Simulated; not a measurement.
CH4AlFOSi (`[F][Al]1[O]C[SiH2]1`). Charge 0, multiplicity 1.

Cartesian coordinates in Å:
```
F -1.6155 -0.1543 2.8750
Al -0.8107 -0.0796 1.4460
O 0.4592 -1.1186 0.9378
C 0.8071 -0.6275 -0.3720
Si -0.3728 0.8685 -0.7019
H 1.8599 -0.3281 -0.3837
H 0.6726 -1.4246 -1.1101
H -1.3112 0.6828 -1.8415
H 0.3115 2.1814 -0.8495
```

(1) List the harmonic frequencies (cm⁻¹, unscaled) at PBE0-D4/def2-TZVP. (Best estimate.)

(2) Is this a minimum?

(3) Give the ideal-gas thermochemistry at 298.15 K and 1 bar (rigid rotor, harmonic oscillator; point group Cs, symmetry number 1).

(4) And at 400, 500, 600, 800 and 1000 K?

(5) Rotational constants (cm⁻¹)?

Answers

(1) The calculation gave: 119, 180, 180, 343, 420, 427, 530, 621, 706, 743, 835, 912, 940, 988, 1212, 1251, 1468, 2210, 2223, 3038, 3088.

(2) Yes, all 21 modes are real.

(3) Zero-point energy 134.2 kJ/mol; H(298) − E = 153.6 kJ/mol; entropy 334.4 J/(mol·K), of which translation 167.0, rotation 113.3, vibration 54.0; G(298) − E = 53.9 kJ/mol.

(4) 
| T (K) | H − E (kJ/mol) | S (J/mol/K) | G − E (kJ/mol) |
| --- | --- | --- | --- |
| 400 | 164.9 | 366.9 | 18.2 |
| 500 | 177.7 | 395.2 | -19.9 |
| 600 | 191.7 | 420.7 | -60.7 |
| 800 | 222.5 | 464.9 | -149.4 |
| 1000 | 255.9 | 502.2 | -246.3 |

(5) 0.2041, 0.07231, 0.05497.

Wall times of runs on this molecule (9 atoms): PBE0-D4/def2-TZVP relaxation, 11 s; PBE0-D4/def2-TZVP vibrational analysis, 55 s. They ran on 4 threads of Intel Xeon 6975P-C. The hosts were shared, and the program was a development build.
